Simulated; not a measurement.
Results of a calculation; reference values are marked as such.
Excited configurations of At IV: one electron is placed in a higher orbital outside [Hg] 6p1. The ground configuration is [Hg] 6p2. Code: a radial shooting solver on a logarithmic mesh with Libxc functionals. Model: scalar-relativistic Kohn-Sham, PBEsol, spin-polarised, spherical densities, point nucleus; open shells are filled with parallel spins first (spin-orbit coupling, left out, can overturn this in heavy ions). Excitation = E - E(ground); binding = E(ion) - E, where the ion is the core of charge +4; n* = 4/sqrt(2 binding) in atomic units, and the quantum defect is n - n*.

outer orbital  excitation (eV)  binding (eV)  quantum defect  eigenvalue (eV)  <r> (bohr)
5f                      19.288        18.561           1.575          -14.540       2.695
6d                      15.327        22.523           2.891          -19.300       3.125
7s                      15.559        22.291           3.875          -19.909       3.816
7p                      20.008        17.841           3.507          -15.927       4.552
7d                      25.113        12.736           2.866          -11.279       5.974
7f                      30.065         7.784           1.712           -6.831       9.272

The Delta-SCF ionisation energy is 37.849 eV (NIST Atomic Spectra Database: 39.650 eV, semi-empirical). Self-interaction in the functional shifts the binding energies and quantum defects, so they are the method's values and not measured ones. Open shells are spherical and high-spin; term and fine-structure splittings are not resolved. Spin-orbit splitting is averaged out at the scalar-relativistic level.

Time and hardware: 8 timed runs behind this took 0.32 to 0.35 s of wall time each (median 0.33 s), on one thread (processor not recorded).
